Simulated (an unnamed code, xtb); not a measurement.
## C4H10B+: which of two isomers lies lower

Structure I: `C[B+]CCC`, a singlet. Structure II: `CC[B+]CC`, a singlet. Both are isolated ions in the gas phase, relaxed with PBE0-D3(BJ)/def2-SVP, each in the lowest conformer that the search found.

Question: Estimate E(II) − E(I) at the level CCSD(T)/def2-SVP + ΔMP2/def2-TZVPP.

Answer: Calculated at CCSD(T)/def2-SVP + ΔMP2/def2-TZVPP: E(II) − E(I) = +0.094 eV, so structure I lies lower.

How the difference moves with the method:

```
                             level              geometry  E(II) − E(I) (eV)  departure from the last row (eV)  job, with rough time for the two
                          GFN2-xTB              GFN2-xTB              +0.204                            +0.110                      optimisation
                         HF/STO-3G              GFN2-xTB              +0.043                            −0.051              single point, 0.24 s
                r2SCAN-D4/def2-SVP              GFN2-xTB              +0.141                            +0.046               single point, 1.9 s
              PBE0-D3(BJ)/def2-SVP  PBE0-D3(BJ)/def2-SVP              +0.098                            +0.004                optimisation, 58 s
                       HF/def2-SVP  PBE0-D3(BJ)/def2-SVP              +0.078                            −0.016           part of the CCSD(T) run
                      MP2/def2-SVP  PBE0-D3(BJ)/def2-SVP              +0.108                            +0.014           part of the CCSD(T) run
                  CCSD(T)/def2-SVP  PBE0-D3(BJ)/def2-SVP              +0.098                            +0.004                      single point
CCSD(T)/def2-SVP + ΔMP2/def2-TZVPP  PBE0-D3(BJ)/def2-SVP              +0.094                                                  single point, 19 s
```

As drawn, both hold the same kinds of bond in the same numbers.

The levels shown agree on the order. The largest departure from CCSD(T)/def2-SVP + ΔMP2/def2-TZVPP is that of GFN2-xTB, 0.110 eV. The last row adds to CCSD(T) the change of the MP2 difference between the two basis sets, here −0.004 eV.

With harmonic frequencies from PBE0-D3(BJ)/def2-SVP (ideal gas, rigid rotor, one conformer each, 298.15 K, 1 atm): on the last row, ΔE + ΔZPE = +0.115 eV. A mode under 50 cm⁻¹ makes harmonic enthalpies and free energies unreliable, so none is given.

The correlated steps freeze 5 core orbitals. Run with the unnamed code, xtb 6.7.1; the last row on 2 threads of Intel(R) Xeon(R) 6975P-C (Granite Rapids) on a shared host.
